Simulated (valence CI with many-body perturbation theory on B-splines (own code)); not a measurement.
# Basis-set convergence for Fr56+

Computed by configuration interaction combined with many-body perturbation theory (CI+MBPT): three valence electrons over a frozen Dirac-Fock core [Ar] 3d10, radial functions for each j: 9 s, 9 p, 8 d, 6 f, 3 g, 1 h, with the one-electron correlation potential Σ1 (screened to all orders), the two-electron term Σ2, the three-electron term Σ3, Breit, model QED; selected single and double excitations, second order for the rest, scaled by the run's own slope (own B-spline code, finite nucleus).

The last digits are not significant, and no measured levels were compared; by estimate large intervals hold to a few tenths of a per cent, small ones and those within an open d or f shell to about a per cent.

The reference run has the lowest level (4s^2 4p1/2) J=1/2 and an ionisation energy of 3636.24 eV. Its largest variational space holds 8676 state functions.

Levels are named by their leading jj configuration (3d3/2^4 stands for four electrons in 3d with j = 3/2), which in mixed levels can hold well under half, so a name can repeat and another be missing. Letters in brackets count levels of one name in rising energy.

Changed runs:
A. basis 6 s, 6 p, 5 d, 3 f, 1 g
B. basis 5 s, 5 p, 4 d, 2 f

Excitation energies of the reference run in cm⁻¹, and shifts in cm⁻¹:

```
                     Level  Reference       A      B
        (4s 4p1/2^2) J=1/2    1067740    -8.2    +36
        (4s^2 4p3/2) J=3/2    1883520     -55   -134
(4s 4p1/2 4p3/2) J=3/2 [a]    2808300    -216   -719
    (4s 4p1/2 4p3/2) J=5/2    2896880     -76   -179
(4s 4p1/2 4p3/2) J=3/2 [b]    3016680    +7.4   +166
    (4s 4p1/2 4p3/2) J=1/2    3035930    +7.5   +186
        (4s^2 4d3/2) J=3/2    3570200    +123   +844
        (4s^2 4d5/2) J=5/2    3944800     +59   +588
     (4p1/2^2 4p3/2) J=3/2    4078810     -65   -111
(4s 4p1/2 4d3/2) J=3/2 [a]    4412180    -168   -373
    (4s 4p1/2 4d3/2) J=5/2    4493850     -46   +123
    (4s 4p1/2 4d3/2) J=1/2    4625850     +76   +776
    Ionisation energy (eV)    3636.24  -0.029  -0.09
```

Time and hardware: 3 timed runs behind this took 18 to 30 s of wall time each, on one thread of Arm Neoverse V2. The hosts were shared with other jobs.
